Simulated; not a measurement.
Task: These are the eigenvalues of the occupied orbitals of an atom or ion with whole-number occupations (eV). All-electron calculation, Dirac Kohn-Sham, PBE, spin-unpolarised, spherical densities, point nucleus. Program: a radial shooting solver on a logarithmic mesh with Libxc functionals.

| orbital | eigenvalue |
|---|---|
| 1s1/2 | -108534.2 |
| 2s1/2 | -21351.87 |
| 2p1/2 | -20622.18 |
| 2p3/2 | -17370.65 |
| 3s1/2 | -6536.784 |
| 3p1/2 | -6209.754 |
| 3p3/2 | -5458.903 |
| 3d3/2 | -4941.009 |
| 3d5/2 | -4786.046 |
| 4s1/2 | -2701.537 |
| 4p1/2 | -2555.899 |
| 4p3/2 | -2334.163 |
| 4d3/2 | -2104.386 |
| 4d5/2 | -2060.128 |
| 4f5/2 | -1776.418 |

Which element is it, and in what charge state? The configuration may be excited. Open shells, if any, fill j = l - 1/2 first.

Result: Z = 89, actinium, charge +40: Ac40+ in [Kr] 4d10 4f3. The list shows which subshells hold electrons but not how many an open one holds; the 1s level, -3988.6 hartree, gives Z - s = 89.3 by -(Z - s)^2/2, which with screening and relativity narrows Z to a few neighbours, and the depths of the outer levels then fix element, charge and occupations together.

The calculation behind this took 0.13 s on one thread (processor not recorded).
